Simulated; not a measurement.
Program: an electronic-structure code.

The input (input.yaml):

```yaml
crystal:
  periodic: [false, false, false]
  atoms:
    - { symbol: Ti, position_ang: [-0.128725, -0.076458, -0.205588] }
    - { symbol: O, position_ang: [-1.105652, -0.161924, 1.258175] }
    - { symbol: Si, position_ang: [-1.493409, -0.520596, 2.866767] }
    - { symbol: H, position_ang: [-2.152062, -1.899281, 2.918365] }
    - { symbol: H, position_ang: [-0.279423, -0.53282, 3.708611] }
    - { symbol: H, position_ang: [-2.426546, 0.477745, 3.432294] }
    - { symbol: F, position_ang: [1.600928, -0.016042, 0.133779] }
    - { symbol: F, position_ang: [-0.486611, 1.47094, -0.952348] }
    - { symbol: F, position_ang: [-0.701979, -1.381986, -1.151699] }
basis:
  gaussian: { orbitals: def2-SVP }
hamiltonian:
  xc: pbe0
  dispersion: d4
md:
  timestep: 1.0
  n_steps: 25
  ensemble: nve
  temperature: 100000.0
  initial_velocities: maxwell_boltzmann
  seed: 656323
```

Run as:

```bash
$ dft run input.yaml --threads 2 --pin off --max-ram 3072MiB --backend cpu --events-out ev --progress --plain --runs-dir out
```

Question: What happens when this is run, and what is wrong with the input?

Answer: The starting temperature is far beyond what bonds survive. The program accepted the input, but its numbers aren't properties of this system. The run was cut off at its time limit.

```
md step     0: t =     0.00 fs  T = 100000.0 K  F+E_penalty+E_count = -41215.50278565 eV  E_kin = 90.481999 eV  conserved = -41125.02078640 eV  (30 SCF iters)
[... lines left out ...]
Error: SIGTERM received: run cancelled behind 218 evaluations of the mean field
```

The PBE0-D4/def2-SVP dynamics run behind this (9 atoms in its input) was stopped at its time limit after 90 s of wall time on 2 threads of Arm Neoverse V2, with a peak memory of 0.32 GiB. The host was shared with other jobs. The program was a development build.
